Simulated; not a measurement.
Consider the formal exchange of groups at a B–Ge bond: `O[BH][GeH2][CH2]O` + `NCN` → `NCBO` + `[NH2][GeH2][CH2]O`.

Program: an electronic-structure code. Geometries: PBE0-D4/def2-TZVP. ΔE: electronic, gas phase. CCSD(T)/CBS is the MP2 limit (def2-TZVPP, def2-QZVPP) plus CCSD(T) − MP2 in def2-TZVPP, frozen cores. This one scheme is used for every species. DFT in def2-TZVPP. B3LYP here is the variant with VWN-RPA as its local correlation; programs differ in this. For Ge outer-core shells are correlated without core-valence functions, which leaves a few kJ/mol of doubt a bond. Scalar relativity is left out up to krypton. Each species was taken in one conformer, which may not be the lowest.

`O[BH][GeH2][CH2]O`:

```xyz
12

O     0.698   -2.230    0.702
B     1.201   -1.490   -0.309
Ge    0.336    0.358   -0.684
C    -1.185    0.805    0.506
O    -1.703    2.107    0.300
H     1.143   -3.074    0.823
H     2.124   -1.916   -0.955
H     1.389    1.479   -0.494
H    -0.127    0.462   -2.153
H    -2.002    0.111    0.304
H    -0.885    0.648    1.550
H    -0.989    2.739    0.410
```

`NCN`:

Cartesian coordinates in Å:
```
N -0.431 1.185 0.455
C -0.412 -0.035 -0.309
N 0.602 -0.987 0.135
H -0.422 0.964 1.444
H 0.392 1.743 0.266
H -0.318 0.247 -1.367
H -1.382 -0.529 -0.198
H 0.444 -1.900 -0.275
H 1.527 -0.688 -0.151
```

`NCBO`:

Z-matrix (Å, degrees):
```
C
B 1 1.581
N 1 1.470 2 109.5
H 1 1.098 2 113.0 3 -128.3
H 1 1.098 2 106.3 3 117.2
O 2 1.344 1 117.0 3 -10.3
H 2 1.199 1 124.0 3 171.3
H 3 1.012 1 110.6 2 -88.7
H 3 1.011 1 112.1 2 152.2
H 6 0.977 2 106.4 1 -0.2
```

`[NH2][GeH2][CH2]O`:

```xyz
11

N     0.973   -0.263    1.204
Ge   -0.154    0.895    0.284
C    -0.629   -0.255   -1.246
O    -0.671   -1.589   -0.793
H     1.958   -0.119    1.031
H     0.828   -0.283    2.203
H     0.555    2.208   -0.112
H    -1.345    1.181    1.215
H    -1.610    0.008   -1.649
H     0.105   -0.120   -2.053
H    -0.012   -1.663   -0.084
```

```
          level  ΔE (kcal/mol)
      r2SCAN-D4          -23.5
       B3LYP-D4          -22.7
        ωB97M-V          -24.0
           PBE0          -22.0
  HF/def2-TZVPP          -20.8
CCSD/def2-TZVPP          -22.6
  HF/def2-QZVPP          -20.7
   HF/CBS(def2)          -20.7
```

What does CCSD(T)/CBS give? (Estimate.)

The calculation gave: -23.0 kcal/mol. The listed levels differ from it by -0.5, 0.3, -1.0, 1.0, 2.2, 0.4, 2.3, 2.3 kcal/mol.

Largest T1 diagnostic among the species: 0.013.

The D4 term adds −0.8 kcal/mol with B3LYP and −0.4 kcal/mol with PBE0; it sums over pairs of atoms, weighted by their polarisabilities, and B3LYP, whose exchange is more repulsive, gets the larger term. In def2-TZVPP, CCSD(T) changes the Hartree–Fock value by −2.3 kcal/mol (the triples alone add −0.5 kcal/mol) and MP2 changes it by −4.2 kcal/mol.

CCSD(T)/CBS has its own doubt, a few kJ/mol and more with outer-core shells, so smaller differences from it don't rank the levels.

Wall times of runs on species here (9 to 12 atoms): PBE0-D4/def2-TZVPP single point (4 runs), 1.9 to 4.9 s each on 2 to 4 threads; B3LYP-D4/def2-TZVPP single point (4 runs), 2.6 to 7.5 s each on 2 to 4 threads; wB97M-V/def2-TZVPP single point (4 runs), 8 to 18 s each on 2 to 4 threads; CCSD(T)/def2-QZVPP single point, 15 s on one NVIDIA H100 GPU, with 2 threads; PBE0-D4/def2-TZVP relaxation (4 runs), 14 to 79 s each on 2 to 4 threads; CCSD(T)/def2-TZVPP single point (4 runs), 4.6 s to 4.8 min each on 2 to 4 threads, plus one NVIDIA H100 GPU for one of the runs. They ran on various AMD EPYC, Arm Neoverse and Intel Xeon processors. The hosts and some GPUs were shared, so the times are rough. The program was a development build.
